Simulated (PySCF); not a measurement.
C₄H₇FO, SMILES CCO/C=C\F.

Coordinates come from a B3LYP-D3(BJ)/def2-SVP optimisation. The structure was generated by enumeration; whether it is a known compound was not checked. One conformer was computed; it need not be the lowest.

Two levels are set side by side: PBE/def2-TZVP (PySCF) and HF/def2-TZVP (PySCF). Same geometry, gas phase. Differences are taken from unrounded values.

```json
[
 {"quantity": "orbital gap (eV)", "HF": "13.28"},
 {"quantity": "highest occupied level (eV)", "HF": "-9.41"},
 {"quantity": "lowest empty level (eV)", "HF": "3.87"},
 {"quantity": "dipole moment (D)", "HF": "0.47"},
 {"quantity": "mean polarisability (bohr³)", "HF": "51.4"}
]
```

### Question
What does PBE give, and how far is it from HF? (An estimate is asked for; the answer gives what the named calculation found.)

### Answer

```tsv
quantity	PBE	PBE minus HF
orbital gap (eV)	5.17	-8.11
highest occupied level (eV)	-5.20	4.22
lowest empty level (eV)	-0.03	-3.90
dipole moment (D)	0.46	-0.01
mean polarisability (bohr³)	56.3	4.9
```

PBE's occupied levels lie high since its potential decays too fast outside the molecule; exact exchange lowers them and widens the gap. Loosely held outer electrons make PBE densities more polarisable. Differences between two approximate levels are no errors against the true value.

Rough cost on one machine, each run with all the roots and properties that it gave: HF against PBE about 1/3.
